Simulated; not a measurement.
Values are calculated unless marked as measured or tabulated.
All-electron atom: the bohrium ion Bh3+ in [Rn] 5f14 6d3.75 7p0.25 (fractional occupations, a model configuration). Code: a radial shooting solver on a logarithmic mesh with Libxc functionals. Model: scalar-relativistic Kohn-Sham, AM05, spin-polarised, spherical densities, point nucleus; open shells are filled with parallel spins first (spin-orbit coupling, left out, can overturn this in heavy ions). Some entries of the table are withheld. Estimate them.

orbital,occ.,eigenvalue (eV),<r> (bohr),<1/r> (bohr^-1)
1s down,1,-170708.4,0.01063,169.6
1s up,1,-170708.4,0.01063,169.6
2s up,1,-34013.64,0.04465,39.93
2s down,1,-34013.54,0.04465,39.93
2p up,3,-26228.99,0.04413,29.45
2p down,3,-26228.89,0.04413,29.46
3s up,1,-9009.801,0.1162,14.34
3s down,1,-9009.757,0.1162,14.34
3p up,3,-6921.671,0.1247,11.49
3p down,3,-6921.626,0.1247,11.49
3d up,5,-5556.767,0.1146,10.43
3d down,5,-5556.694,0.1146,10.43
4s up,1,-2520.994,0.2483,6.271
4s down,1,-2520.908,0.2483,6.271
4p up,3,-1845.412,0.2759,5.188
4p down,3,-1845.329,0.2759,5.188
4d up,5,-1325.655,0.2848,4.660
4d down,5,-1325.559,0.2848,4.660
4f up,7,-824.2072,0.2721,4.312
4f down,7,-824.1169,0.2721,4.312
5s up,1,-641.5209,0.4949,2.947
5s down,1,-641.3293,0.4950,2.947
5p up,3,-419.9002,0.5696,2.435
5p down,3,-419.7325,0.5696,2.435
5d up,5,-235.1655,0.6493,2.064
5d down,5,-234.9900,0.6490,2.065
6s up,1,-128.6600,1.049,1.286
6s down,1,-127.7054,1.043,1.295
6p up,3,-74.0390,(1),0.9840
6p down,3,-72.1126,(2),0.9969
5f up,7,-66.1112,0.8314,1.573
5f down,7,-65.6289,0.8251,1.582
6d up,3.75,-32.7584,1.881,0.6718
6d down,0,-29.8756,1.889,0.6746
7p up,0.25,(3),3.143,0.4014

Answer. 
(1) 6p up <r> (bohr): 1.322
(2) 6p down <r> (bohr): 1.308
(3) 7p up eigenvalue (eV): -21.6612

Timing: the run behind this needed 0.47 s (wall time) on one thread (processor not recorded).
